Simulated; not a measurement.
The structure below was handed to an optimiser as a first guess. ZrCl4 (intended: SMILES [Cl][Zr]([Cl])([Cl])[Cl]), every atom displaced at random, sigma 0.30 A.

```xyz
5

Zr    -0.0662    -0.4968    -0.2303
Cl     1.7878    -0.1680    -1.1378
Cl     0.5715     0.4475     2.1247
Cl    -0.8714     1.9015    -0.3904
Cl    -1.4217    -1.6842    -0.3662
```
Charge 0, spin multiplicity 1.

Method: PBE0/def2-TZVP with def2 ECPs, restricted.

After 6 energy evaluations the energy has fallen by 165.5 kcal/mol and the intended bonds are there. The end point (Td): minimum.

Final geometry:
```xyz
5

Zr     0.0001     0.0000     0.0001
Cl     1.9088    -0.3051    -1.2786
Cl     0.5823     0.1272     2.2396
Cl    -1.0512     1.9646    -0.6376
Cl    -1.4399    -1.7866    -0.3235
```

Bonds are judged by distance (1.2 times the sum of covalent radii, 1.32 for bridging hydrogen, 1.5 where pieces are held stiffly; atoms across a flat four-ring of two O, N, S or halogen bridges, and doubly bridged s-block atoms, are not joined).
